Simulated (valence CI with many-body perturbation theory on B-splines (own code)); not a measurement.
**E1 transitions of Og LXXXVII**

Method: valence CI with perturbative core correlation (CI+MBPT): four valence electrons over a frozen Dirac-Fock core [Ar] 3d10, a basis of 11 s, 11 p, 9 d, 7 f, 5 g, 2 h, 1 i functions for each j, with the one-electron correlation potential Σ1 (screened to all orders), the two-electron term Σ2, the three-electron term Σ3, Breit, model QED; selected single and double excitations, second order for the rest (own B-spline code, finite nucleus).

No measured spectrum was set against this ion. As an estimate, large intervals hold to a few tenths of a per cent, small ones and those within an open d or f shell to about a per cent. The list stops below the first excitations out of the core. The start configuration was taken from a lighter ion of the sequence.

Lines 151 to 200 of 283 in falling wavelength, among levels below 255.43 Ry, chosen from the strongest by gf and those to the six lowest levels. Wavelengths and rates use the calculated energies. Electric multipoles are in the length gauge, E1 and E2 with the static RPA response of the core. Weak lines are less certain than strong ones. Lines between different terms over intervals too small for the method are left out, as are lines whose strength nearly cancels. The highest levels of a list are the least certain.

Levels are named by their leading jj configuration (3d3/2^4 stands for four electrons in 3d with j = 3/2), which in mixed levels can hold well under half, so a name can repeat and another be missing. Letters in brackets count levels of one name in rising energy.

```
λ vac (nm)                           Upper                   Lower   A (s⁻¹)  S (a.u.)
    0.8440           (4p1/2^2 4p3/2^2) J=2  (4s^2 4p1/2 4d3/2) J=2  2.79e+09  4.14e-06
    0.8187      (4s 4p1/2 4p3/2^2) J=2 [a]  (4s^2 4p1/2 4p3/2) J=2  4.68e+10  6.34e-05
    0.8184  (4s 4p1/2 4p3/2 4d5/2) J=2 [a]  (4s^2 4p1/2 4d5/2) J=2  8.42e+12  1.14e-02
    0.8174  (4s 4p1/2 4p3/2 4d3/2) J=1 [a]  (4s^2 4p1/2 4d3/2) J=2  7.34e+11  5.93e-04
    0.8169  (4s 4p1/2 4p3/2 4d3/2) J=2 [a]  (4s^2 4p1/2 4d3/2) J=2  2.55e+12  3.43e-03
    0.8150      (4s 4p1/2 4p3/2^2) J=2 [a]  (4s^2 4p1/2 4p3/2) J=1  1.41e+13  1.89e-02
    0.8138  (4s 4p1/2 4p3/2 4d3/2) J=3 [a]  (4s^2 4p1/2 4d3/2) J=2  1.49e+12  2.77e-03
    0.8122  (4s 4p1/2 4p3/2 4d3/2) J=2 [c]  (4s^2 4p1/2 4d3/2) J=1  1.10e+12  1.45e-03
    0.8101  (4s 4p1/2 4p3/2 4d5/2) J=3 [b]  (4s^2 4p1/2 4d5/2) J=3  9.52e+12  1.75e-02
    0.8088          (4s 4p1/2 4p3/2^2) J=3  (4s^2 4p1/2 4p3/2) J=2  1.21e+13  2.21e-02
    0.8075  (4s 4p1/2 4p3/2 4d5/2) J=4 [b]  (4s^2 4p1/2 4d5/2) J=3  1.06e+13  2.47e-02
    0.8063  (4s 4p1/2 4p3/2 4d5/2) J=2 [b]  (4s^2 4p1/2 4d5/2) J=3  9.29e+12  1.20e-02
    0.8051           (4p1/2^2 4p3/2^2) J=2  (4s 4p1/2^2 4p3/2) J=1  2.89e+13  3.72e-02
    0.8038  (4s 4p1/2 4p3/2 4d5/2) J=3 [c]  (4s^2 4p1/2 4d5/2) J=3  1.45e+12  2.60e-03
    0.8023  (4s 4p1/2 4p3/2 4d5/2) J=3 [c]  (4s^2 4p1/2 4d5/2) J=2  5.45e+13  9.72e-02
    0.8023       (4p1/2^2 4p3/2 4d3/2) J=2  (4s 4p1/2^2 4d3/2) J=2  1.02e+13  1.30e-02
    0.8015  (4s 4p1/2 4p3/2 4d5/2) J=4 [c]  (4s^2 4p1/2 4d5/2) J=3  3.04e+13  6.96e-02
    0.8006          (4s 4p1/2 4p3/2^2) J=0  (4s^2 4p1/2 4p3/2) J=1  2.81e+13  7.12e-03
    0.7991  (4s 4p1/2 4p3/2 4d5/2) J=1 [b]  (4s^2 4p1/2 4d5/2) J=2  2.35e+13  1.77e-02
    0.7987  (4s 4p1/2 4p3/2 4d3/2) J=1 [d]  (4s^2 4p1/2 4d3/2) J=1  3.61e+13  2.72e-02
    0.7981  (4s 4p1/2 4p3/2 4d3/2) J=2 [b]  (4s^2 4p1/2 4d3/2) J=2  3.67e+13  4.60e-02
    0.7980       (4p1/2^2 4p3/2 4d3/2) J=2  (4s 4p1/2^2 4d3/2) J=1  1.24e+13  1.56e-02
    0.7977  (4s 4p1/2 4p3/2 4d3/2) J=2 [d]  (4s^2 4p1/2 4d3/2) J=1  6.36e+13  7.97e-02
    0.7966           (4p1/2^2 4p3/2^2) J=0  (4s 4p1/2^2 4p3/2) J=1  5.20e+13  1.30e-02
    0.7961       (4p1/2^2 4p3/2 4d3/2) J=1  (4s 4p1/2^2 4d3/2) J=2  7.25e+12  5.42e-03
    0.7961  (4s 4p1/2 4p3/2 4d3/2) J=0 [b]  (4s^2 4p1/2 4d3/2) J=1  4.59e+13  1.14e-02
    0.7959  (4s 4p1/2 4p3/2 4d3/2) J=3 [b]  (4s^2 4p1/2 4d3/2) J=2  3.84e+13  6.69e-02
    0.7956          (4s 4p1/2^2 4p3/2) J=1      (4s^2 4p1/2^2) J=0  3.75e+13  2.80e-02
    0.7956       (4p1/2^2 4p3/2 4d3/2) J=3  (4s 4p1/2^2 4d3/2) J=2  4.16e+13  7.24e-02
    0.7954      (4s 4p1/2 4p3/2^2) J=1 [a]  (4s^2 4p1/2 4p3/2) J=2  4.99e+11  3.72e-04
    0.7952      (4s 4p1/2 4p3/2^2) J=2 [b]  (4s^2 4p1/2 4p3/2) J=2  6.43e+13  7.98e-02
    0.7945  (4s 4p1/2 4p3/2 4d3/2) J=1 [b]  (4s^2 4p1/2 4d3/2) J=2  3.80e+13  2.82e-02
    0.7944       (4p1/2^2 4p3/2 4d3/2) J=0  (4s 4p1/2^2 4d3/2) J=1  2.73e+13  6.75e-03
    0.7936      (4s 4p1/2 4p3/2^2) J=1 [b]  (4s^2 4p1/2 4p3/2) J=2  5.55e+13  4.11e-02
    0.7931  (4s 4p1/2 4p3/2 4d5/2) J=2 [c]  (4s^2 4p1/2 4d5/2) J=3  3.63e+13  4.47e-02
    0.7929  (4s 4p1/2 4p3/2 4d5/2) J=1 [c]  (4s^2 4p1/2 4d5/2) J=2  1.88e+13  1.39e-02
    0.7928  (4s 4p1/2 4p3/2 4d3/2) J=2 [c]  (4s^2 4p1/2 4d3/2) J=2  5.04e+12  6.20e-03
    0.7923  (4s 4p1/2 4p3/2 4d3/2) J=1 [c]  (4s^2 4p1/2 4d3/2) J=2  2.66e+13  1.96e-02
    0.7922  (4s 4p1/2 4p3/2 4d5/2) J=3 [d]  (4s^2 4p1/2 4d5/2) J=3  3.95e+13  6.79e-02
    0.7921  (4s 4p1/2 4p3/2 4d3/2) J=3 [c]  (4s^2 4p1/2 4d3/2) J=2  2.52e+13  4.32e-02
    0.7920           (4p1/2^2 4p3/2^2) J=2  (4s 4p1/2^2 4p3/2) J=2  2.42e+13  2.96e-02
    0.7919      (4s 4p1/2 4p3/2^2) J=1 [a]  (4s^2 4p1/2 4p3/2) J=1  5.30e+13  3.90e-02
    0.7919       (4p1/2^2 4p3/2 4d3/2) J=1  (4s 4p1/2^2 4d3/2) J=1  2.52e+13  1.86e-02
    0.7917      (4s 4p1/2 4p3/2^2) J=2 [b]  (4s^2 4p1/2 4p3/2) J=1  1.03e+12  1.26e-03
    0.7916  (4s 4p1/2 4p3/2 4d5/2) J=2 [c]  (4s^2 4p1/2 4d5/2) J=2  5.22e+12  6.39e-03
    0.7908  (4s 4p1/2 4p3/2 4d5/2) J=2 [d]  (4s^2 4p1/2 4d5/2) J=3  1.48e+13  1.80e-02
    0.7901      (4s 4p1/2 4p3/2^2) J=1 [b]  (4s^2 4p1/2 4p3/2) J=1  1.61e+13  1.17e-02
    0.7894  (4s 4p1/2 4p3/2 4d5/2) J=2 [d]  (4s^2 4p1/2 4d5/2) J=2  3.30e+13  4.00e-02
    0.7808  (4s 4p1/2 4p3/2 4d3/2) J=1 [a]  (4s 4p1/2^2 4p3/2) J=1  4.15e+09  2.93e-06
    0.7807  (4s 4p1/2 4p3/2 4d3/2) J=0 [a]  (4s 4p1/2^2 4p3/2) J=1  5.96e+12  1.40e-03
```

Time and hardware: the run behind this took 3.7 min of wall time on one thread of Arm Neoverse V2. The host was shared with other jobs, which can slow a run.
